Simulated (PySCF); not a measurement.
PySCF input for C2H3N3, SMILES c1nc[nH]n1 (connectivity only; charge and spin as stated), charge +1, multiplicity 2, CAM-B3LYP/def2-TZVP. Coordinates come from a PBE0-D3(BJ)/def2-SVP optimisation. The spin state was assumed, not searched.

```python
import numpy as np
from pyscf import gto, scf, dft, lo
from pyscf.data import radii
from pyscf.prop.polarizability import uks as pol

mol = gto.M(
    atom='''
    C     0.07605857    1.19706802    0.00000000
    N     1.07973122    0.30664206    0.00000000
    C     0.63848290   -0.94804529    0.00000000
    N    -0.67494627   -0.82954699    0.00000000
    N    -1.01353526    0.46881707    0.00000000
    H     0.13635931    2.28549306    0.00000000
    H     1.24285133   -1.85645215    0.00000000
    H    -1.40520726   -1.54456229    0.00000000
    ''',
    basis='def2-TZVP',
    charge=1,
    spin=1,
    max_memory=1600,
    verbose=4,
)
mf = dft.UKS(mol, xc='cam-b3lyp').density_fit(auxbasis='def2-universal-jkfit')
mf.grids.level = 3
mf.conv_tol = 1e-10
mf.max_cycle = 100
mf.kernel()
fine, coarse = mf.grids, dft.Grids(mol).set(level=1).build(with_non0tab=True)
for _ in range(3):  # follow internal instabilities
    mf.grids = coarse
    mo, _, stable, _ = mf.stability(return_status=True, nroots=4)
    mf.grids = fine
    if stable:
        break
    mf.kernel(mf.make_rdm1(mo, mf.mo_occ))
mf.analyze()

# [left out here: the lines that compute and print the populations, bond orders and multipoles]
```

It prints:

```
PySCF version 2.14.0

[INPUT] verbose = 4
[INPUT] num. atoms = 8
[INPUT] num. electrons = 35
[INPUT] charge = 1
[INPUT] spin (= nelec alpha-beta = 2S) = 1
[INPUT] symmetry False subgroup None
[INPUT] Mole.unit = angstrom
[INPUT] Symbol           X                Y                Z      unit          X                Y                Z       unit  Magmom
[INPUT]  1 C      0.076058570000   1.197068020000   0.000000000000 AA    0.143729866726   2.262130710275   0.000000000000 Bohr   0.0
[INPUT]  2 N      1.079731220000   0.306642060000   0.000000000000 AA    2.040396293943   0.579469511672   0.000000000000 Bohr   0.0
[INPUT]  3 C      0.638482900000  -0.948045290000   0.000000000000 AA    1.206557816218  -1.791545951784   0.000000000000 Bohr   0.0
[INPUT]  4 N     -0.674946270000  -0.829546990000   0.000000000000 AA   -1.275463599097  -1.567616618557   0.000000000000 Bohr   0.0
[INPUT]  5 N     -1.013535260000   0.468817070000   0.000000000000 AA   -1.915304058990   0.885935864821   0.000000000000 Bohr   0.0
[INPUT]  6 H      0.136359310000   2.285493060000   0.000000000000 AA    0.257681750435   4.318955942994   0.000000000000 Bohr   0.0
[INPUT]  7 H      1.242851330000  -1.856452150000   0.000000000000 AA    2.348648627251  -3.508186126860   0.000000000000 Bohr   0.0
[INPUT]  8 H     -1.405207260000  -1.544562290000   0.000000000000 AA   -2.655456869650  -2.918799710431   0.000000000000 Bohr   0.0

nuclear repulsion = 166.719912449325
number of shells = 67
number of NR pGTOs = 254
number of NR cGTOs = 173
basis = def2-TZVP
ecp = {}


[settings echo left out]
init E= -243.355104980882
  alpha nocc = 18  HOMO = -0.28233535339839  LUMO = -0.0135978069867036
  beta  nocc = 17  HOMO = -0.288968628311258  LUMO = -0.28233535339839

WARN: HOMO -0.28233535339839 >= LUMO -0.28233535339839

cycle= 1 E= -241.724597433412  delta_E= 1.63  |g|= 0.458  |ddm|= 1.63
  alpha nocc = 18  HOMO = -0.509608229127856  LUMO = -0.265331081564049
  beta  nocc = 17  HOMO = -0.507861742511301  LUMO = -0.505151396802879
  HOMO = -0.507861742511  LUMO = -0.505151396803  gap/eV = 0.07375
cycle= 2 E= -241.688917890617  delta_E= 0.0357  |g|= 0.606  |ddm|= 0.657
  alpha nocc = 18  HOMO = -0.588383441326904  LUMO = -0.206092091301912
  beta  nocc = 17  HOMO = -0.586242455356114  LUMO = -0.449287482042003
  HOMO = -0.586242455356  LUMO = -0.449287482042  gap/eV = 3.72673
cycle= 3 E= -241.830254013177  delta_E= -0.141  |g|= 0.0821  |ddm|= 0.323
  alpha nocc = 18  HOMO = -0.567825098622549  LUMO = -0.187220637202358
  beta  nocc = 17  HOMO = -0.565834535628923  LUMO = -0.420850029794181
  HOMO = -0.565834535629  LUMO = -0.420850029794  gap/eV = 3.94523
cycle= 4 E= -241.83336215288  delta_E= -0.00311  |g|= 0.0444  |ddm|= 0.07
  alpha nocc = 18  HOMO = -0.569610571675902  LUMO = -0.185609848511355
  beta  nocc = 17  HOMO = -0.568133192079983  LUMO = -0.421257313507631
  HOMO = -0.56813319208  LUMO = -0.421257313508  gap/eV = 3.99670
cycle= 5 E= -241.834779156787  delta_E= -0.00142  |g|= 0.0219  |ddm|= 0.0382
  alpha nocc = 18  HOMO = -0.573526334445376  LUMO = -0.186086718866299
  beta  nocc = 17  HOMO = -0.571898312088969  LUMO = -0.420203095742288
  HOMO = -0.571898312089  LUMO = -0.420203095742  gap/eV = 4.12784
cycle= 6 E= -241.835451840506  delta_E= -0.000673  |g|= 0.0127  |ddm|= 0.0219
  alpha nocc = 18  HOMO = -0.573877826189374  LUMO = -0.185094592829415
  beta  nocc = 17  HOMO = -0.572169405254677  LUMO = -0.417251210157779
  HOMO = -0.572169405255  LUMO = -0.417251210158  gap/eV = 4.21554
cycle= 7 E= -241.836431867266  delta_E= -0.00098  |g|= 0.00997  |ddm|= 0.0395
  alpha nocc = 18  HOMO = -0.576841139863141  LUMO = -0.18473866330325
  beta  nocc = 17  HOMO = -0.574459693972912  LUMO = -0.414817620803937
  HOMO = -0.574459693973  LUMO = -0.414817620804  gap/eV = 4.34408
cycle= 8 E= -241.837414705583  delta_E= -0.000983  |g|= 0.00768  |ddm|= 0.0531
  alpha nocc = 18  HOMO = -0.578724875330593  LUMO = -0.185065779672819
  beta  nocc = 17  HOMO = -0.575503880764934  LUMO = -0.415717923030471
  HOMO = -0.575503880765  LUMO = -0.41571792303  gap/eV = 4.34800
cycle= 9 E= -241.837836993196  delta_E= -0.000422  |g|= 0.00627  |ddm|= 0.0299
  alpha nocc = 18  HOMO = -0.580250103791286  LUMO = -0.185096238771159
  beta  nocc = 17  HOMO = -0.576064380631621  LUMO = -0.414806297817563
  HOMO = -0.576064380632  LUMO = -0.414806297818  gap/eV = 4.38806
cycle= 10 E= -241.838185015328  delta_E= -0.000348  |g|= 0.00426  |ddm|= 0.0334
  alpha nocc = 18  HOMO = -0.583754524320206  LUMO = -0.184984460309991
  beta  nocc = 17  HOMO = -0.577818314703293  LUMO = -0.412213743545522
  HOMO = -0.577818314703  LUMO = -0.412213743546  gap/eV = 4.50633
cycle= 11 E= -241.838470508436  delta_E= -0.000285  |g|= 0.00294  |ddm|= 0.0551
  alpha nocc = 18  HOMO = -0.583775699546813  LUMO = -0.185260637150314
  beta  nocc = 17  HOMO = -0.577749951086865  LUMO = -0.414888101580651
  HOMO = -0.577749951087  LUMO = -0.414888101581  gap/eV = 4.43170
[...]
pop of  1 N 3s        0.00315 | 0.00257
pop of  1 N 4s        0.00017 | 0.00015
pop of  1 N 5s        0.00001 | 0.00001
pop of  1 N 2px       0.83649 | 0.22579
pop of  1 N 2py       0.58636 | 0.56240
pop of  1 N 2pz       0.70987 | 0.66916
pop of  1 N 3px       0.00202 | 0.00169
pop of  1 N 3py       0.00364 | 0.00353
pop of  1 N 3pz       0.00074 | 0.00079
pop of  1 N 4px       0.00012 | 0.00011
pop of  1 N 4py       0.00019 | 0.00018
pop of  1 N 4pz       0.00013 | 0.00011
pop of  1 N 3dxy      0.00180 | 0.00204
pop of  1 N 3dyz      0.00036 | 0.00040
pop of  1 N 3dz^2     0.00199 | 0.00146
pop of  1 N 3dxz      0.00108 | 0.00156
pop of  1 N 3dx2-y2    0.00080 | 0.00144
pop of  1 N 4dxy      0.00011 | 0.00010
pop of  1 N 4dyz      0.00004 | 0.00004
pop of  1 N 4dz^2     0.00021 | 0.00021
pop of  1 N 4dxz      0.00006 | 0.00006
pop of  1 N 4dx2-y2    0.00012 | 0.00010
pop of  1 N 4f-3      0.00018 | 0.00020
pop of  1 N 4f-2      0.00001 | 0.00002
pop of  1 N 4f-1      0.00020 | 0.00016
pop of  1 N 4f+0      0.00021 | 0.00013
pop of  1 N 4f+1      0.00023 | 0.00012
pop of  1 N 4f+2      0.00002 | 0.00006
pop of  1 N 4f+3      0.00022 | 0.00018
pop of  2 C 1s        0.99994 | 0.99994
pop of  2 C 2s        0.48388 | 0.47982
pop of  2 C 3s        0.00317 | 0.00310
pop of  2 C 4s        0.00060 | 0.00063
pop of  2 C 5s        0.00010 | 0.00011
pop of  2 C 2px       0.45458 | 0.45810
pop of  2 C 2py       0.50865 | 0.51251
pop of  2 C 2pz       0.44741 | 0.47542
pop of  2 C 3px       0.00577 | 0.00539
pop of  2 C 3py       0.00418 | 0.00387
pop of  2 C 3pz       0.00121 | 0.00115
pop of  2 C 4px       0.00064 | 0.00063
pop of  2 C 4py       0.00043 | 0.00054
pop of  2 C 4pz       0.00007 | 0.00007
pop of  2 C 3dxy      0.00081 | 0.00111
pop of  2 C 3dyz      0.00122 | 0.00135
pop of  2 C 3dz^2     0.00132 | 0.00126
pop of  2 C 3dxz      0.00131 | 0.00130
pop of  2 C 3dx2-y2    0.00192 | 0.00163
pop of  2 C 4dxy      0.00033 | 0.00033
pop of  2 C 4dyz      0.00004 | 0.00003
pop of  2 C 4dz^2     0.00008 | 0.00009
pop of  2 C 4dxz      0.00001 | 0.00001
pop of  2 C 4dx2-y2    0.00011 | 0.00008
pop of  2 C 4f-3      0.00007 | 0.00006
pop of  2 C 4f-2      0.00004 | 0.00004
pop of  2 C 4f-1      0.00060 | 0.00054
pop of  2 C 4f+0      0.00027 | 0.00027
pop of  2 C 4f+1      0.00034 | 0.00033
pop of  2 C 4f+2      0.00001 | 0.00002
pop of  2 C 4f+3      0.00055 | 0.00057
pop of  3 N 1s        0.99996 | 0.99996
pop of  3 N 2s        0.59562 | 0.58455
pop of  3 N 3s        0.00224 | 0.00228
pop of  3 N 4s        0.00042 | 0.00040
pop of  3 N 5s        0.00002 | 0.00002
pop of  3 N 2px       0.60655 | 0.59894
pop of  3 N 2py       0.56052 | 0.56188
pop of  3 N 2pz       0.72896 | 0.73231
pop of  3 N 3px       0.00277 | 0.00265
pop of  3 N 3py       0.00273 | 0.00255
pop of  3 N 3pz       0.00117 | 0.00128
pop of  3 N 4px       0.00038 | 0.00038
pop of  3 N 4py       0.00030 | 0.00034
pop of  3 N 4pz       0.00012 | 0.00012
pop of  3 N 3dxy      0.00103 | 0.00137
pop of  3 N 3dyz      0.00089 | 0.00090
pop of  3 N 3dz^2     0.00157 | 0.00157
pop of  3 N 3dxz      0.00056 | 0.00056
pop of  3 N 3dx2-y2    0.00170 | 0.00156
pop of  3 N 4dxy      0.00017 | 0.00019
pop of  3 N 4dyz      0.00004 | 0.00004
pop of  3 N 4dz^2     0.00016 | 0.00017
pop of  3 N 4dxz      0.00002 | 0.00002
pop of  3 N 4dx2-y2    0.00004 | 0.00004
pop of  3 N 4f-3      0.00025 | 0.00022
pop of  3 N 4f-2      0.00002 | 0.00002
pop of  3 N 4f-1      0.00032 | 0.00031
pop of  3 N 4f+0      0.00026 | 0.00026
pop of  3 N 4f+1      0.00034 | 0.00034
pop of  3 N 4f+2      0.00001 | 0.00001
pop of  3 N 4f+3      0.00032 | 0.00033
pop of  4 N 1s        0.99996 | 0.99996
pop of  4 N 2s        0.72006 | 0.70692
pop of  4 N 3s        0.00397 | 0.00405
pop of  4 N 4s        0.00015 | 0.00015
pop of  4 N 5s        0.00002 | 0.00002
pop of  4 N 2px       0.80070 | 0.53061
pop of  4 N 2py       0.49471 | 0.49305
pop of  4 N 2pz       0.64328 | 0.62110
pop of  4 N 3px       0.00210 | 0.00198
pop of  4 N 3py       0.00401 | 0.00393
pop of  4 N 3pz       0.00088 | 0.00093
pop of  4 N 4px       0.00013 | 0.00010
pop of  4 N 4py       0.00015 | 0.00013
pop of  4 N 4pz       0.00008 | 0.00008
pop of  4 N 3dxy      0.00198 | 0.00201
pop of  4 N 3dyz      0.00063 | 0.00065
pop of  4 N 3dz^2     0.00214 | 0.00203
pop of  4 N 3dxz      0.00167 | 0.00183
pop of  4 N 3dx2-y2    0.00149 | 0.00197
pop of  4 N 4dxy      0.00010 | 0.00010
pop of  4 N 4dyz      0.00002 | 0.00002
pop of  4 N 4dz^2     0.00019 | 0.00021
pop of  4 N 4dxz      0.00004 | 0.00004
pop of  4 N 4dx2-y2    0.00011 | 0.00012
pop of  4 N 4f-3      0.00027 | 0.00022
pop of  4 N 4f-2      0.00002 | 0.00002
pop of  4 N 4f-1      0.00014 | 0.00013
pop of  4 N 4f+0      0.00014 | 0.00012
pop of  4 N 4f+1      0.00020 | 0.00015
pop of  4 N 4f+2      0.00002 | 0.00003
pop of  4 N 4f+3      0.00011 | 0.00007
pop of  5 H 1s        0.38150 | 0.38252
pop of  5 H 2s        0.00505 | 0.00512
pop of  5 H 3s        0.00244 | 0.00245
pop of  5 H 2px       0.00010 | 0.00007
pop of  5 H 2py       0.00059 | 0.00065
pop of  5 H 2pz       0.00001 | 0.00001
pop of  6 H 1s        0.38389 | 0.38358
pop of  6 H 2s        0.00483 | 0.00477
pop of  6 H 3s        0.00241 | 0.00240
pop of  6 H 2px       0.00027 | 0.00022
pop of  6 H 2py       0.00038 | 0.00040
pop of  6 H 2pz       0.00002 | 0.00002
pop of  7 H 1s        0.32743 | 0.32863
pop of  7 H 2s        0.00456 | 0.00460
pop of  7 H 3s        0.00295 | 0.00294
pop of  7 H 2px       0.00025 | 0.00024
pop of  7 H 2py       0.00020 | 0.00020
pop of  7 H 2pz       0.00023 | 0.00024
In total            18.00000 | 17.00000
 [note: PySCF takes these on meta-Lowdin orbitals]
 ** Mulliken atomic charges   ( Nelec_alpha | Nelec_beta ) **
charge of  0C =      0.12514  (     2.91948      2.95538 )
charge of  1N =      0.03825  (     3.85481      3.10694 )
charge of  2C =      0.13004  (     2.91966      2.95030 )
charge of  3N =     -0.00501  (     3.50946      3.49556 )
charge of  4N =     -0.05223  (     3.67949      3.37275 )
charge of  5H =      0.21949  (     0.38969      0.39083 )
charge of  6H =      0.21680  (     0.39180      0.39140 )
charge of  7H =      0.32753  (     0.33562      0.33685 )

WARN: System has nonzero charge 1; the dipole moment is origin-dependent.
Location of origin: [0. 0. 0.]

Dipole moment(X, Y, Z, Debye):  0.51473, -1.91244, -0.00002
Mulliken charges [ 0.1344 -0.0322  0.1324 -0.0331 -0.0604  0.2624  0.2679  0.3286] spin [-2.490e-02  7.301e-01 -2.430e-02  1.570e-02  3.061e-01 -8.000e-04
 -1.000e-04 -1.800e-03]
lowdin charges [-0.1893  0.3595 -0.1572  0.2017  0.1872  0.1806  0.1812  0.2363] spin [ 3.210e-02  6.428e-01  2.900e-02  2.160e-02  2.765e-01 -1.100e-03
 -2.000e-04 -6.000e-04]
meta_lowdin charges [ 0.1251  0.0382  0.13   -0.005  -0.0522  0.2195  0.2168  0.3275] spin [-3.590e-02  7.479e-01 -3.060e-02  1.390e-02  3.067e-01 -1.100e-03
  4.000e-04 -1.200e-03]
bond order C1-N2: Mayer 1.267, Wiberg (Lowdin) 1.625
bond order C1-C3: Mayer 0.044, Wiberg (Lowdin) 0.329
bond order N2-C3: Mayer 1.383, Wiberg (Lowdin) 1.697
bond order C1-N4: Mayer 0.061, Wiberg (Lowdin) 0.291
bond order N2-N4: Mayer 0.048, Wiberg (Lowdin) 0.256
bond order C3-N4: Mayer 1.412, Wiberg (Lowdin) 1.715
bond order C1-N5: Mayer 1.575, Wiberg (Lowdin) 1.933
bond order N2-N5: Mayer 0.279, Wiberg (Lowdin) 0.438
bond order C3-N5: Mayer 0.116, Wiberg (Lowdin) 0.318
bond order N4-N5: Mayer 1.107, Wiberg (Lowdin) 1.467
bond order C1-H6: Mayer 0.914, Wiberg (Lowdin) 0.859
bond order C3-H7: Mayer 0.908, Wiberg (Lowdin) 0.858
bond order N4-H8: Mayer 0.871, Wiberg (Lowdin) 0.849
dipole / D [ 0.5147 -1.9124 -0.    ] traceless quadrupole (Buckingham) / D A [[-2.17330e+00  2.81790e+00  1.00000e-04]
 [ 2.81790e+00  1.28658e+01 -0.00000e+00]
 [ 1.00000e-04 -0.00000e+00 -1.06925e+01]]
ESP charges [ 0.0936  0.1278 -0.0024  0.0095 -0.1248  0.2565  0.2659  0.3739]
Isotropic polarizability 41.6374517947
Polarizability anisotropy 30.4390868126
```

The run converged.

Cost: around 5 core-minutes (rough).
